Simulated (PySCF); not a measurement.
Trends in electronic spectra. The calculation used PySCF, TDDFT CAM-B3LYP/def2-SVPD, vertical, gas phase, core orbitals frozen in the response. Geometries: GFN2-xTB; one conformer of each isolated species. Triplets are in the Tamm–Dancoff approximation. 'Strongest' means the level of largest summed f among the lowest 8 singlets; it needn't be the same kind of state in each.

Question: Rank by computed LUMO energy, lowest first.
A. `S1C(SCC1)C#CC`
B. `COc1ccpcp1`
C. `CO[C@@H](C)C#N`
D. `C/C(=C/CF)C(Cl)Cl`
E. `[H]/N=C/[C@H](C)C=O`
F. `C/N=C\CC=O`
G. `C=CC(=O)NC`

Answer: B (-0.76 eV), F (-0.13 eV), G (0.09 eV), E (0.23 eV), D (0.38 eV), A (0.73 eV), C (1.01 eV).

```tsv
SMILES	LUMO (eV)	first f ≥ 0.01 (nm)	f (strongest)	HOMO (eV)	gap (eV)	S1 mainly
COc1ccpcp1	-0.76	309	0.42	-7.70	6.94	H→L (76%)
C/N=C\CC=O	-0.13	199	0.17	-8.58	8.45	H-1→L (68%)
C=CC(=O)NC	0.09	204	0.46	-8.83	8.92	H-1→L (94%)
[H]/N=C/[C@H](C)C=O	0.23	178	0.04	-8.87	9.10	H→L (57%)
C/C(=C/CF)C(Cl)Cl	0.38	187	0.28	-9.05	9.43	H→L (67%)
CC#CC1SCCS1	0.73	216	0.03	-7.63	8.37	H→L (71%)
CO[C@@H](C)C#N	1.01	156	0.03	-9.88	10.88	H→L (51%)
```

H and L stand for HOMO and LUMO.

Run times: 7 timed runs behind this (TDDFT CAM-B3LYP/def2-SVPD; inputs of 13 to 16 atoms) took 19 s to 2.6 min of wall time each (median 45 s), on one thread of various Arm Neoverse and Intel Xeon processors (where recorded). Some hosts were shared, so the times are rough.
